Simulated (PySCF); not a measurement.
## Identify the compound

An unknown has the formula C6H4F2. Its calculated NMR data are:

1H NMR (300 MHz, computed): δ 7.55 (tt, J = 9.9, 6.2 Hz, 1H), 7.02 (ddd, J = 9.9, 9.3, 2.6 Hz, 2H), 6.96 (tt, J = 10.4, 2.6 Hz, 1H).

13C{1H} NMR (computed): δ 174.3 (C, m), 137.7 (CH, t, J = 8.3 Hz), 116.2 (CH, m), 109.1 (CH, t, J = 23.6 Hz).

PySCF 2.14.0 with density-fitted response routines calculation with couplings computed with B3LYP/pcJ-2 (spin–dipole term only in couplings to heteroatoms), structure optimised with PBE0-D3(BJ)/def2-TZVP and shielding tensors at B97-2/pcSseg-2 (GIAO); averaged over atoms made equivalent by symmetry, fast rotation or ring inversion, one conformer, isolated molecule, non-relativistic Hamiltonian.

Scale: 1H (σ = 31.64 ppm) and 13C (σ = 185.38 ppm) against TMS (reference shieldings calculated alike).

Task: What is the structure?

Result: 
1. Rings plus π bonds: 4 (1 ring in the answer).
2. 4 carbon signals for 6 carbons: some carbons are equivalent by symmetry or fast rotation.
3. Carbon types of the structure: 2 × C, 4 × CH, which accounts for all hydrogens.
4. δC 174.3: aromatic carbon bearing fluorine; the electronegative substituent deshields the carbon that carries it.
5. δC 137.7, 116.2, 109.1: aromatic CH.
6. δH 7.55, 7.02, 6.96: hydrogen on an aromatic CH; the ring current deshields protons in the ring plane.
7. The protons at 7.02 and 7.55 share a coupling of 9.9 Hz (vicinal, an ortho-type coupling).

These data were computed for `Fc1cccc(F)c1`.

The data come from this structure; uniqueness wasn't tested.

C–F couplings over four or more bonds (about 3 Hz to the para carbon of a fluoroarene) are left out. Common functionals overestimate the size of one-bond C–F couplings by tens of Hz; these are unscaled. Multiplet labels drop couplings under 1 Hz and merge nearly equal ones. Couplings among chemically equivalent protons are left out too, so labels in AA′BB′ or AA′XX′ sets are apparent multiplicities. Shifts are as computed. Against solution values, carbons near 30 ppm lie about +3 ppm off and those near 130 ppm about +7 ppm. Of 1211 compounds with measured shifts, 218 miss one by over three times the rms of a fit or turn the order of signals round; such compounds aren't used in these exercises.

Wall time of the runs with 12 atoms in the input: B97-2/pcSseg-2 NMR shielding, 47 s; B3LYP/pcJ-2 indirect spin-spin coupling, 2 min. They ran on 2 threads of Intel Xeon Platinum 8259CL. This isn't a like-for-like benchmark. The hosts were shared with other jobs, which can slow a run.
